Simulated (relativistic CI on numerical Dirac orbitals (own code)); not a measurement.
Cn⁷¹⁺: q coefficients and field-shift factors

Computed by Dirac-Coulomb-Breit CI, separate exchange-only KLI orbitals for each configuration, derivatives by finite differences, unscaled Slater integrals, QED left out (own radial code, finite nucleus).

Configurations in the expansion (outside the closed core [Ar] 3d10): 4s²4p⁶4d⁵, 4s²4p⁶4d⁴4f, 4s²4p⁴4d⁷, 4s4p⁶4d⁶, 4p⁶4d⁷, 4s²4p⁶4d⁴5s, 4s²4p⁶4d³5s², 4p⁶4d⁵5s². Levels of other configurations are missing.

With x = (α/α₀)² − 1 an excitation energy changes as ω = ω₀ + qx; K = 2q/ω₀ is the relative enhancement. Terms are leading LS components, so labels can repeat. The field-shift factor is F = δν/δ⟨r²⟩ for the transition from the lowest level.

Lowest level 4s²4p⁶4d⁵ ²D5/2.

| Level | ω₀ (cm⁻¹) | q (cm⁻¹) | K | F (GHz/fm²) |
| --- | --- | --- | --- | --- |
| 4s²4p⁶4d⁵ ⁶S5/2 | 1184364 | 1.328e+06 | 2.24 | 381 |
| 4s²4p⁶4d⁵ ⁴G7/2 | 1249789 | 1.323e+06 | 2.12 | 382 |
| 4s²4p⁶4d⁵ ⁴D3/2 | 1258917 | 1.328e+06 | 2.11 | 378 |
| 4s²4p⁶4d⁵ ²H11/2 | 1263119 | 1.314e+06 | 2.08 | 391 |
| 4s²4p⁶4d⁵ ²G9/2 | 1295125 | 1.322e+06 | 2.04 | 386 |
| 4s²4p⁶4d⁵ ²D5/2 | 1317425 | 1.327e+06 | 2.01 | 384 |
| 4s²4p⁶4d⁵ ²F7/2 | 1340072 | 1.325e+06 | 1.98 | 382 |
| 4s²4p⁶4d⁵ ²S1/2 | 1348479 | 1.339e+06 | 1.99 | 379 |
| 4s²4p⁶4d⁵ ²D3/2 | 1451473 | 1.34e+06 | 1.85 | 395 |
| 4s²4p⁶4d⁵ ⁶S5/2 | 2422712 | 2.655e+06 | 2.19 | 757 |
| 4s²4p⁶4d⁵ ⁴D7/2 | 2479760 | 2.653e+06 | 2.14 | 758 |
| 4s²4p⁶4d⁵ ⁴G11/2 | 2487170 | 2.644e+06 | 2.13 | 769 |
| 4s²4p⁶4d⁵ ⁴G9/2 | 2495862 | 2.648e+06 | 2.12 | 762 |

At this charge energies of transitions that change n are usually good to better than 1 %, and those within a shell (Δn = 0) to a few per cent.
